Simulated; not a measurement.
Series LaX3: r2SCAN-D4/def2-TZVP single points on relaxed structures, gas phase. Core potentials for La, no spin–orbit coupling. Singlets are spin-restricted. Names give formal oxidation states. A dash marks a value that wasn't run or was left out as unsound. The structures are stationary points that may keep the symmetry of their start. Remarks come from the PBE and PBE0 runs and from stability tests at other levels; not every state was tested. HOMO above LUMO (over both spins in singlets and doublets, within one spin in higher multiplets; at PBE or PBE0), or a gap under 0.15 eV within one spin, warns that the state may not be the lowest or that an electron is smeared out.

| species | atoms | state | geometry | HOMO (eV) | LUMO (eV) | gap (eV) | vertical IE (eV) | vertical triplet (eV) | point group (within 0.1 Å) | remarks |
| --- | --- | --- | --- | --- | --- | --- | --- | --- | --- | --- |
| LaBr3 | 4 | singlet | PBE0-D4/def2-SVP | -7.46 | -3.26 | 4.21 | 9.79 | 4.00 | C3v | gap within one spin near zero at PBE or PBE0 (+1 doublet), gap within one spin near zero at PBE or PBE0 (triplet) |
| LaCl3 | 4 | singlet | PBE-D4/def2-SVP | -7.86 | -3.08 | 4.79 | 10.38 | 4.53 | C3v | gap within one spin near zero at PBE or PBE0 (+1 doublet), gap within one spin near zero at PBE or PBE0 (triplet) |
| La(NH2)3 (LaN3H6) | 10 | singlet | r2SCAN-D4/def2-SVP | -4.95 | -1.37 | 3.59 | 7.36 | 3.09 | C3v | – |
| LaMe3 (C3H9La) | 13 | singlet | PBE0-D4/def2-SVP | -5.14 | -1.83 | 3.31 | 7.53 | 2.82 | C3 | gap within one spin near zero at PBE or PBE0 (+1 doublet), gap within one spin near zero at PBE or PBE0 (triplet) |
| La(NMe2)3 (C6H18LaN3) | 28 | singlet | PBE-D4/def2-SVP | -4.34 | -1.54 | 2.80 | – | 2.32 | C3 | – |

**Question.** Estimate the rows for LaF3 (singlet, PBE0-D4/def2-TZVP geometry); La(N(SiH3)2)3 (LaSi6N3H18) (singlet, PBE-D4/def2-SVP geometry).

**Answer.** 
```csv
species,atoms,state,geometry,HOMO (eV),LUMO (eV),gap (eV),vertical IE (eV),vertical triplet (eV),point group (within 0.1 Å),remarks
LaF3,4,singlet,PBE0-D4/def2-TZVP,-8.41,-2.26,6.15,11.62,5.88,C3v,"gap within one spin near zero at PBE or PBE0 (+1 doublet), gap within one spin near zero at PBE or PBE0 (triplet)"
La(N(SiH3)2)3 (LaSi6N3H18),28,singlet,PBE-D4/def2-SVP,-6.29,-2.09,4.20,–,–,–,–
```

The gap (eV) runs from 2.80 (La(NMe2)3) to 6.15 (LaF3). The vertical IE (eV) runs from 7.36 (La(NH2)3) to 11.62 (LaF3). The vertical triplet (eV) runs from 2.32 (La(NMe2)3) to 5.88 (LaF3).

Cost: 32 of the runs behind this (inputs of 4 to 28 atoms) needed 1 s to 2 min of wall time each (median 7.5 s), on 2 to 4 threads of various AMD EPYC and Arm Neoverse processors, plus one NVIDIA H100 GPU for 4 of the runs. Of these: PBE0-D4/def2-TZVP single point (7 runs, 4 to 28 atoms), 1 to 63 s each on 2 to 4 threads, plus one NVIDIA H100 GPU for one of the runs; r2SCAN-D4/def2-TZVP single point (18 runs, 4 to 28 atoms), 2.4 to 50 s each on 2 to 4 threads, plus one NVIDIA H100 GPU for 2 of the runs; PBE0-D4/def2-SVP relaxation (2 runs, 4 to 13 atoms), 19 to 29 s each on 4 threads; r2SCAN-D4/def2-SVP relaxation (10 atoms), 47 s on 4 threads. Each time covers all that its run computed. The hosts and some GPUs were shared with other jobs. The program was a development build.
